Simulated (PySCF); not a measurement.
**Electron correlation in Ca⁻ (calcium, charge -1)**

[Ar] 3d1 4s2, 2D determinant. Computed with PySCF 2.14 in aug-cc-pVQZ-X2C (8s7p5d3f2g, 93 functions), with scalar relativity by spin-free X2C-1e. Frozen: [Ar]; 3 electrons correlated.

| level | correlation energy (mhartree) |
| --- | --- |
| CCSD | -33.32 |
| (T) | -1.36 |
| CCSD(T) | -34.68 |

Diagnostics: T1 = 0.077, D1 = 0.1879, largest double amplitude 0.102.

The configuration of this anion was assumed by filling the next shell in order. It is not the known or likely ground configuration (Ca⁻, Sr⁻ and Ba⁻, for instance, bind a p electron), so these values are not the electron affinity of the element. T1 exceeds 0.03, a sign that the reference determinant is poor.

Cost of the coupled-cluster step: about 29 core-seconds, for 3 correlated electrons.

Iterations:

```
CC2 = 0
CCSD nocc = (np.int64(2), np.int64(1)), nmo = (84, 84)
frozen orbitals [[0, 1, 2, 3, 4, 5, 6, 7, 8], [0, 1, 2, 3, 4, 5, 6, 7, 8]]
max_cycle = 100
direct = 0
conv_tol = 1e-08
conv_tol_normt = 1e-06
diis_space = 8
diis_start_cycle = 0
Init t2, MP2 energy = -0.0234334160608982
Init E_corr(UCCSD) = -0.0234334160613945
cycle = 1  E_corr(UCCSD) = -0.0276437093152035  dE = -0.00421029325  norm(t1,t2) = 0.0769079
cycle = 2  E_corr(UCCSD) = -0.0300279894918353  dE = -0.00238428018  norm(t1,t2) = 0.0453985
cycle = 3  E_corr(UCCSD) = -0.0326464187384865  dE = -0.00261842925  norm(t1,t2) = 0.0310882
cycle = 4  E_corr(UCCSD) = -0.0330126394199603  dE = -0.000366220681  norm(t1,t2) = 0.0163649
cycle = 5  E_corr(UCCSD) = -0.0332573136796903  dE = -0.00024467426  norm(t1,t2) = 0.00897747
cycle = 6  E_corr(UCCSD) = -0.0333248493751276  dE = -6.75356954e-05  norm(t1,t2) = 0.00433035
cycle = 7  E_corr(UCCSD) = -0.0332870036833127  dE = 3.78456918e-05  norm(t1,t2) = 0.0018416
cycle = 8  E_corr(UCCSD) = -0.033319248689896  dE = -3.22450066e-05  norm(t1,t2) = 0.000915741
cycle = 9  E_corr(UCCSD) = -0.0333218054386743  dE = -2.55674878e-06  norm(t1,t2) = 0.000506159
cycle = 10  E_corr(UCCSD) = -0.0333195380612253  dE = 2.26737745e-06  norm(t1,t2) = 0.000216935
cycle = 11  E_corr(UCCSD) = -0.033320046219292  dE = -5.08158067e-07  norm(t1,t2) = 8.85439e-05
cycle = 12  E_corr(UCCSD) = -0.0333206548945097  dE = -6.08675218e-07  norm(t1,t2) = 4.68238e-05
cycle = 13  E_corr(UCCSD) = -0.0333207825943059  dE = -1.27699796e-07  norm(t1,t2) = 6.28926e-05
cycle = 14  E_corr(UCCSD) = -0.0333207086621833  dE = 7.39321226e-08  norm(t1,t2) = 3.06081e-05
cycle = 15  E_corr(UCCSD) = -0.0333206121017235  dE = 9.65604598e-08  norm(t1,t2) = 1.30219e-05
cycle = 16  E_corr(UCCSD) = -0.0333205335399681  dE = 7.85617554e-08  norm(t1,t2) = 9.55472e-06
cycle = 17  E_corr(UCCSD) = -0.0333204349274861  dE = 9.8612482e-08  norm(t1,t2) = 1.29426e-05
cycle = 18  E_corr(UCCSD) = -0.0333204140883467  dE = 2.08391394e-08  norm(t1,t2) = 6.3795e-06
cycle = 19  E_corr(UCCSD) = -0.03332049572205  dE = -8.16337034e-08  norm(t1,t2) = 3.60055e-06
cycle = 20  E_corr(UCCSD) = -0.0333205607979346  dE = -6.50758846e-08  norm(t1,t2) = 1.90702e-06
cycle = 21  E_corr(UCCSD) = -0.0333205747859269  dE = -1.39879922e-08  norm(t1,t2) = 8.58777e-07
cycle = 22  E_corr(UCCSD) = -0.0333205725066105  dE = 2.27931638e-09  norm(t1,t2) = 5.64111e-07
UCCSD converged
E(UCCSD) = -679.6317110868772  E_corr = -0.03332057250661047
UCCSD(T) correction = -0.00135864585963671
```
